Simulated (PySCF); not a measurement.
Compound: 1-chloro-4-fluorobenzene, C6H4ClF.
Z-matrix (Å and degrees, GFN2-xTB geometry), rows numbered from 1:
```
F 
C   1  1.3474
C   2  1.3837  1  119.04
C   3  1.3831  2  118.94  1  -179.96
C   4  1.3870  3  119.58  2     0.02
Cl  5  1.7270  4  119.48  3   179.97
C   5  1.3869  4  121.05  3    -0.06
C   7  1.3830  5  119.55  4     0.00
H   3  1.0783  2  119.93  1    -0.02
H   4  1.0781  3  120.35  2  -179.96
H   7  1.0783  5  120.07  4  -179.90
H   8  1.0781  2  119.92  1    -0.07
```

A PySCF run (density fitting, gas phase, GFN2-xTB geometry) gave HOMO -7.34 eV, LUMO -0.87 eV, dipole 0.21 D and E = -789.298 Eh.

Question: Which of these levels was it?
A. HSE06/pcSseg-1
B. PBE0/pcSseg-0
C. WP04/cc-pVDZ
D. PBE0/pcSseg-1
E. CAM-B3LYP/def2-SVPD

Answer: B. It is PBE0/pcSseg-0. All candidates on this geometry:

| level and settings | kind | basis functions | SCF cycles | E (Eh) | HOMO (eV) | LUMO (eV) | dipole (D) |
| --- | --- | --- | --- | --- | --- | --- | --- |
| WP04/cc-pVDZ, energy threshold 1e-06 Eh | global hybrid fitted to proton shifts | 136 | 9 | -802.5894 | -8.19 | -2.76 | 0.10 |
| HSE06/pcSseg-1 | screened hybrid, exact exchange at short range | 163 | 14 | -790.5563 | -6.80 | -1.27 | 0.17 |
| PBE0/pcSseg-1 | global hybrid | 163 | 14 | -790.5086 | -7.19 | -0.89 | 0.18 |
| PBE0/pcSseg-0, energy threshold 1e-06 Eh | global hybrid | 84 | 7 | -789.2978 | -7.34 | -0.87 | 0.21 |
| CAM-B3LYP/def2-SVPD | range-separated hybrid | 202 | 13 | -790.5789 | -8.42 | 0.14 | 0.10 |

The nearest other candidate, by the summed differences of HOMO and LUMO, is PBE0/pcSseg-1: its HOMO differs by +0.15 eV and its LUMO by -0.02 eV. Cycle counts include a coarse-grid stage where the run had one. WP04 was designed for NMR shieldings or shifts; total energies of different functionals aren't comparable.

Cost: 5 timed runs behind this (inputs of 12 atoms) took 8.1 to 38 s of wall time each (median 23 s), on one thread of Arm Neoverse V1 or Intel Xeon Platinum 8488C. Of these: WP04/cc-pVDZ indirect spin-spin coupling, 20 s; PBE0/pcSseg-1 NMR shielding, 23 s; HSE06/pcSseg-1 NMR shielding, 33 s; TDDFT CAM-B3LYP/def2-SVPD, 38 s. The times give a sense of scale, and aren't a controlled comparison. The hosts were shared with other jobs.
